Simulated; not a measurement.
All-electron atom: neutral molybdenum in [Kr] 4d3 5s1 4f2 (not the ground configuration).

All-electron calculation, non-relativistic Kohn-Sham, BLYP, spin-polarised, spherical densities, point nucleus; open shells are filled with parallel spins first (spin-orbit coupling, left out, can overturn this in heavy ions); relativity is left out, which matters for an element this heavy. Program: a radial shooting solver on a logarithmic mesh with Libxc functionals.

Energy parts (eV):
total: -108213.121
kinetic: 108168.301
electron-nucleus: -257024.176
Hartree: 43940.805
exchange-correlation: -3298.051

Orbitals (lengths in bohr, moments of r in powers of bohr):
| orbital | occ. | eigenvalue (eV) | <1/r> |
|---|---|---|---|
| 1s up | 1 | -19345.40 | 41.49 |
| 1s down | 1 | -19345.37 | 41.49 |
| 2s up | 1 | -2700.799 | 9.349 |
| 2s down | 1 | -2700.378 | 9.350 |
| 2p up | 3 | -2489.212 | 9.345 |
| 2p down | 3 | -2488.898 | 9.345 |
| 3s up | 1 | -471.4834 | 3.240 |
| 3s down | 1 | -471.2461 | 3.240 |
| 3p up | 3 | -390.2160 | 3.149 |
| 3p down | 3 | -389.9454 | 3.149 |
| 3d up | 5 | -241.2809 | 2.970 |
| 3d down | 5 | -240.8819 | 2.970 |
| 4s up | 1 | -77.5663 | 1.204 |
| 4s down | 1 | -75.4100 | 1.210 |
| 4p up | 3 | -54.2215 | 1.092 |
| 4p down | 3 | -51.9606 | 1.097 |
| 4d up | 3 | -18.6597 | 0.8045 |
| 4d down | 0 | -16.3706 | 0.7996 |
| 4f up | 2 | -0.4818 | 0.1196 |
| 5s up | 1 | -13.1281 | 0.4446 |
| 5p up | 0 | -8.1790 | 0.3742 |
| 5d up | 0 | -2.3076 | 0.2144 |
| 6s up | 0 | -2.8870 | 0.1756 |

The highest occupied level is 4f up at -0.482 eV. The configuration is held as typed, so some empty levels lie below it. The electron density at the nucleus is 5.169e+04 e/bohr^3. The spin density at the nucleus is 9.20 e/bohr^3 (1s 0.03, 2s -0.34, 3s 0.15, 4s -0.94, 5s 10.30). The density falls to 0.001 e/bohr^3 at r = 4.25 bohr.

The calculation behind this took 0.24 s (wall time) on one thread (processor not recorded).
